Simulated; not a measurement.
Ce II, configuration [Xe] 4f1 5d2 (the NIST ground configuration).

Calculated with a radial shooting solver on a logarithmic mesh with Libxc functionals: scalar-relativistic Kohn-Sham, PBE, spin-polarised, spherical densities, finite nucleus; open shells are filled with parallel spins first (spin-orbit coupling, left out, can overturn this in heavy ions); Fermi nuclear charge, rms radius 4.8771 fm.

Energy parts (hartree):
total: -8859.8409
kinetic: 9389.6978
electron-nucleus: -21452.6146
Hartree: 3412.2713
exchange-correlation: -209.1953

Orbitals (lengths in bohr, moments of r in powers of bohr; r(90%) holds 90 % of the orbital's charge):
orbital,occ.,eigenvalue (hartree),<r^2>,<r>,r(90%)
1s up,1,-1479.904,0.0008209,0.02457,0.0443
1s down,1,-1479.904,0.0008209,0.02457,0.0443
2s up,1,-237.0724,0.01306,0.1052,0.163
2s down,1,-237.0704,0.01306,0.1052,0.163
2p up,3,-212.3478,0.01041,0.09237,0.150
2p down,3,-212.3463,0.01041,0.09236,0.150
3s up,1,-51.16110,0.08872,0.2787,0.409
3s down,1,-51.15126,0.08869,0.2786,0.409
3p up,3,-43.29651,0.08875,0.2767,0.414
3p down,3,-43.28660,0.08872,0.2767,0.414
3d up,5,-32.12102,0.07582,0.2536,0.396
3d down,5,-32.11249,0.07579,0.2536,0.396
4s up,1,-10.47389,0.4581,0.6373,0.915
4s down,1,-10.44441,0.4580,0.6373,0.915
4p up,3,-7.90632,0.5174,0.6747,0.981
4p down,3,-7.87678,0.5173,0.6747,0.981
4d up,5,-4.20989,0.6421,0.7442,1.12
4d down,5,-4.17993,0.6417,0.7440,1.12
4f up,1,-0.35063,1.676,1.119,1.95
4f down,0,-0.31605,1.631,1.106,1.92
5s up,1,-1.64698,2.616,1.526,2.19
5s down,1,-1.60730,2.596,1.520,2.18
5p up,3,-1.01624,3.568,1.774,2.59
5p down,3,-0.97153,3.535,1.766,2.58
5d up,2,-0.28292,9.317,2.809,4.38
5d down,0,-0.23296,9.461,2.827,4.42

The highest occupied level is 5d up at -7.699 eV. The configuration is held as typed, so some empty levels lie below it. Spin moment in Bohr magnetons: 3. The spin density at the nucleus is -3.175 e/bohr^3 (1s 0.004, 2s -0.236, 3s -1.273, 4s 0.038, 5s -1.709).

The calculation behind this took 1.4 s of wall time on one thread (processor not recorded).
